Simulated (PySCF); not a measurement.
Ag(CO)(SiH3), CH3AgOSi (singlet state).
SMILES: `[O+]#[C-]->[Ag][SiH3]`

A linear-response calculation (PySCF, def2-SVPD basis, gas phase, vertical, core orbitals frozen in the response) gave these numbers; the functional is withheld.

Orbital energies (eV): HOMO-3 -11.09, HOMO-2 -10.01, HOMO-1 -10.01, HOMO -7.65, LUMO -1.46, LUMO+1 -1.46, LUMO+2 0.87.

```tsv
state	E (eV)	f	main configurations (H = HOMO, L = LUMO)
S1	3.48	0.027	H→L/L+1 (≥94%)
S2	3.48	0.027	H→L/L+1 (≥94%)
S3	5.75	0.068	H→L+2 (39%), H-3→L/L+1 (≥30%), H→L+3 (20%)
S4	5.77	0.012	H-3→L/L+1 (≥54%), H→L+4 (38%)
S5	5.81	0.096	H→L+2 (42%), H-3→L/L+1 (≥24%), H→L+3 (18%)
S6	6.00	0.017	H-2/H-1→L/L+1 (≥29%), H-3→L/L+1 (≥11%)
S7	6.01	0.017	H-2/H-1→L/L+1 (≥19%), H-3→L/L+1 (≥14%), H-6→L/L+1 (≥12%)
```

Triplets (Tamm–Dancoff): T1 3.14 eV, H→L/L+1 (≥94%); T2 3.14 eV, H→L/L+1 (≥94%); T3 5.08 eV, H→L+2 (77%), H→L+5 (14%).

Vertical ionisation energy by ΔSCF with the same functional: 8.47 eV. Mean static polarisability: 79.5 au.

Orbitals of the list HOMO-3 to LUMO+2 that lie within 0.01 eV of each other are written together with a slash and their weights summed (≥ marks a lower bound); for degenerate orbitals outside that list single weights are arbitrary.

Question: Name the functional.
A. CAM-B3LYP
B. PBE
C. HF
D. PBE0

Answer: A. CAM-B3LYP is range-separated, 19% exact exchange at short range and 65% at long range (ω = 0.33 bohr⁻¹). In this run −ε(HOMO) = 7.65 eV differs from the ΔSCF value by -0.82 eV, and S1 differs from the orbital gap of 6.18 eV by -2.70 eV. The ratio −ε(HOMO)/IP is 0.90. Small neutral molecules mostly give 0.85 to 0.93 with CAM-B3LYP, 0.5 to 0.7 with PBE, 0.7 to 0.83 with PBE0; Hartree–Fock can't fall below 1, since the ion's relaxation only lowers the ΔSCF value. The other options: PBE, a GGA without exact exchange; HF, time-dependent Hartree–Fock, 100% exact exchange; PBE0, a global hybrid with 25% exact exchange.

The calculation used TDDFT CAM-B3LYP/def2-SVPD, vertical, gas phase, core orbitals frozen in the response, def2 core potentials past Kr in PySCF. Geometry: PBE0-D3(BJ)/def2-SVP; no solvent, vibrations or thermal averaging. Spin–orbit coupling is left out.

The run took 29 s of wall time on one thread of an Arm Neoverse V1, on a shared host.
